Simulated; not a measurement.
Worked example: the barrier

An elementary step of CH7AlO2, singlet (AlH₃O₂ ([OH][AlH][OH]) + CH₄ → CH₅AlO₂ ([CH3][Al]([OH])[OH]) + H₂; bonds formed: Al1–C6, H2–H5; bonds broken: Al1–H2, H5–C6). “Start” is the structure reached by relaxing down from the saddle towards the reactants; PBE0-D4/def2-TZVP structures. The saddle:

```
11
angstrom
Al -0.0496 0.6256 -0.0298
H 1.6920 0.4916 0.0920
O -0.5080 1.1294 -1.5834
O -0.7182 1.1630 1.4338
H 1.1886 -0.4546 0.0539
C 0.0879 -1.4489 -0.0319
H -0.9905 1.9366 -1.7458
H -0.5213 1.9906 1.8641
H 0.6853 -2.1097 0.5998
H 0.0599 -1.8371 -1.0501
H -0.9261 -1.4866 0.3975
```

Computed with an electronic-structure code (basis: def2-TZVPP and def2-QZVPP); correlated methods freeze the cores.

Energies in eV:

| quantity | saddle | start |
| --- | --- | --- |
| Hartree–Fock, triple zeta (X = 3) | -11801.77843 | -11804.25553 |
| Hartree–Fock, quadruple zeta (X = 4) | -11802.26279 | -11804.73216 |
| MP2 correlation, X = 3 | -21.52108 | -20.92772 |
| MP2 correlation, X = 4 | -23.13882 | -22.52590 |
| CCSD(T) correlation, X = 3 | -23.04517 | -22.49349 |

(1) Work out the barrier at the basis limit: extrapolate Hartree–Fock as E(X) = E∞ + A exp(−7.88 √X) and the MP2 correlation as E(X) = E∞ + B X^−2.97 (the exponents that Neese and Valeev fitted for def2-TZVPP and QZVPP), then add CCSD(T) − MP2 in triple zeta.

The T1 diagnostic stays at or below 0.012.

## Answers

(1) Each step is linear, so take the differences first (saddle − start): Hartree–Fock 2.47710 (X = 3) and 2.46937 (X = 4); MP2 correlation -0.59336 and -0.61292; CCSD(T) correlation -0.55168.
Two points give E∞ = E(4) + w [E(4) − E(3)], with w = 1/(exp(7.88 (2 − √3)) − 1) = 0.1377 for Hartree–Fock and w = 1/((4/3)^2.97 − 1) = 0.7407 for the correlation.
Hartree–Fock: 2.46937 + 0.1377 × (-0.00773) = 2.4683 eV.
MP2 correlation: -0.61292 + 0.7407 × (-0.01956) = -0.6274 eV.
CCSD(T) − MP2: -0.55168 − (-0.59336) = 0.0417 eV.
Sum: 2.4683 + (-0.6274) + 0.0417 = 1.8826 eV, or 43.41 kcal/mol. Plain CCSD(T) in triple zeta gives 1.9254 eV, so the larger basis shifts the result by -0.0428 eV.

Labels in which every atom is bracketed show which atoms are joined, not bond orders.

For scale, one of the runs: CCSD(T)/def2-TZVPP, 233 basis functions, launched by `dft run in.yaml --threads 4 --pin off --events-out ev --progress --plain --max-ram 9574MiB`. Time: 74 s of wall clock on 4 CPU threads of an Arm Neoverse V1; the host was shared. Peak host memory: 4.2 GiB.
